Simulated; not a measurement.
Values are calculated unless marked as measured or tabulated.
All-electron atom: Sg3+ in [Rn] 5f14 6d3. Code: a radial shooting solver on a logarithmic mesh with Libxc functionals. Model: scalar-relativistic Kohn-Sham, PBEsol, spin-polarised, spherical densities, point nucleus; open shells are filled with parallel spins first (spin-orbit coupling, left out, can overturn this in heavy ions).

X-ray form factor f0, the Fourier transform of the density (f0(0) = 103):

| sin(theta)/lambda (1/angstrom) | f0 (electrons) |
|---|---|
| 0.05 | 102.069 |
| 0.1 | 99.452 |
| 0.15 | 95.592 |
| 0.2 | 91.010 |
| 0.25 | 86.150 |
| 0.3 | 81.320 |
| 0.4 | 72.392 |
| 0.5 | 64.791 |
| 0.6 | 58.465 |
| 0.8 | 48.766 |
| 1 | 41.776 |
| 1.25 | 35.369 |
| 1.5 | 30.388 |
| 2 | 22.542 |

The run behind this took 0.56 s (wall time) on one thread (processor not recorded).
